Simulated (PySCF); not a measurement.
Several orderings of computed values.

Species are written as SMILES; each is one conformer at its optimised geometry, gas phase, non-relativistic unless stated; the electronic structure was computed with PySCF and density fitting.

Dipoles, sizes and rotational constants follow the conformer. The torsions of the flexible species, by atom-mapped SMILES:
- `[NH2:1][CH2:2][SiH2:3][C:4]#[C:5][GeH3:6]`: N1–C2–Si3–C4 57°, H–N1–C2–Si3 -62°, H–N1–C2–Si3 179°
- `[GeH3:1][O:2][BH:3][AsH2:4]`: Ge1–O2–B3–As4 4°, H–As4–B3–O2 -41°, H–As4–B3–O2 -135°
- `[OH:1][SiH2:2][SiH3:3]`: H–O1–Si2–Si3 -58°
- `[O:1]=[CH:2][SiH2:3][SiH3:4]`: O1–C2–Si3–Si4 -3°

The conformers of `C[C@@H]1CC[CH2][GaH]1`, `C[C@H]1C[CH2][GaH][CH2]1` and `CN1CCCc2ccccc21` aren't listed.

**Question.** Rank by smallest rotational constant, lowest first (PBE0-D3(BJ)/def2-SVP).
A. `FP` (FH2P)
B. `[GeH3][O]B[AsH2]` (AsBGeH6O)
C. `[SiH3][SiH2]O` (H6OSi2)
D. `C1=CCC[CH+]1` ([C5H7]+)
E. `NC[SiH2]C#[C][GeH3]` (C3H9GeNSi)

**Answer.** E (0.482 GHz), B (0.834 GHz), C (2.908 GHz), D (4.142 GHz), A (14.598 GHz).

**Question.** By how much do the two ends of that ranking differ?

**Answer.** By 14.116 GHz, between `FP` (fluorophosphane) and `NC[SiH2]C#[C][GeH3]`.

**Question.** Rank by static isotropic polarisability, highest first (CAM-B3LYP/def2-SVPD at PBE0-D3(BJ)/def2-SVP geometries).
A. `[SiH3]O[SiH3]` (H6OSi2)
B. `N#[C][Cu]<-[S]1CCCC1` (C5H8CuNS)
C. `FP` (FH2P)
D. `NC[SiH2]C#[C][GeH3]` (C3H9GeNSi)
E. `[Cl][V]([Cl])([Cl])=[Se]` (Cl3SeV)
F. `[GeH3][O]B[AsH2]` (AsBGeH6O)
G. `C[C@@H]1CC[CH2][GaH]1` (C5H11Ga)
H. `C1=CCC[CH+]1` ([C5H7]+)

**Answer.** E (107.7 au), D (104.3 au), B (99.2 au), G (86.5 au), F (80.6 au), A (57.9 au), H (51.2 au), C (28.1 au).

**Question.** Rank by electronic spatial extent ⟨r²⟩ about the centre of nuclear charge, lowest first (CAM-B3LYP/def2-SVPD at PBE0-D3(BJ)/def2-SVP geometries).
A. `[SiH3]O[SiH3]`
B. `C1C=C[CH+]C1`
C. `O=C[SiH2][SiH3]`
D. `NC[SiH2]C#[C][GeH3]`
E. `[Cl][V]([Cl])([Cl])=[Se]`
F. `O[SiH2][SiH3]`

**Answer.** B (333 bohr²), F (462 bohr²), A (472 bohr²), C (642 bohr²), E (1472 bohr²), D (2119 bohr²).

**Question.** By how much do the two ends of that ranking differ?

**Answer.** By 1786 bohr², between `NC[SiH2]C#[C][GeH3]` and `C1=CCC[CH+]1`.

**Question.** Rank by HOMO energy, highest first (CAM-B3LYP/def2-SVPD at PBE0-D3(BJ)/def2-SVP geometries).
A. `O[SiH2][SiH3]`
B. `N#[C][Cu]<-[S]1CCCC1`
C. `[SiH3]O[SiH3]`
D. `C[C@H]1C[CH2][GaH][CH2]1`

**Answer.** D (-8.17 eV), B (-8.79 eV), A (-9.22 eV), C (-10.07 eV).

**Question.** By how much do the two ends of that ranking differ?

**Answer.** By 1.90 eV, between `C[C@H]1C[CH2][GaH][CH2]1` and `[SiH3]O[SiH3]`.

**Question.** Rank by lowest singlet excitation, highest first (TDDFT CAM-B3LYP/def2-SVPD at PBE0-D3(BJ)/def2-SVP geometries).
A. `C[C@@H]1CC[CH2][GaH]1`
B. `B([O][GeH3])[AsH2]`
C. `[SiH3]O[SiH3]`
D. `C1=CCC[CH+]1`
E. `[Cl][V]([Cl])([Cl])=[Se]`
F. `O[SiH2][SiH3]`

**Answer.** C (7.20 eV), F (6.16 eV), D (5.27 eV), B (5.03 eV), A (4.16 eV), E (1.86 eV).

**Question.** By how much do the two ends of that ranking differ?

**Answer.** By 5.34 eV, between `[SiH3]O[SiH3]` and `[Cl][V]([Cl])([Cl])=[Se]`.

**Question.** Rank by HOMO–LUMO gap, lowest first (CAM-B3LYP/def2-SVPD at PBE0-D3(BJ)/def2-SVP geometries).
A. `C1=CCC[CH+]1`
B. `CN1c2c(CCC1)cccc2`
C. `O[SiH2][SiH3]`
D. `N#[C][Cu]<-[S]1CCCC1`
E. `[Cl][V]([Cl])([Cl])=[Se]`
F. `C[C@H]1C[CH2][GaH][CH2]1`

**Answer.** E (6.16 eV), B (7.61 eV), F (7.98 eV), A (8.15 eV), D (8.67 eV), C (9.60 eV).

Wall-clock times: PBE0-D3(BJ)/def2-SVP geometry optimisation (5 runs, 4 to 15 atoms), 1.9 s to 2 min each on one thread; TDDFT CAM-B3LYP/def2-SVPD (12 runs, 4 to 24 atoms), 2.6 s to 8.8 min each on 1 to 2 threads. They ran on various AMD EPYC and Arm Neoverse processors (where recorded). The times give a sense of scale, and aren't a controlled comparison. Some hosts were shared with other jobs, which can slow a run.
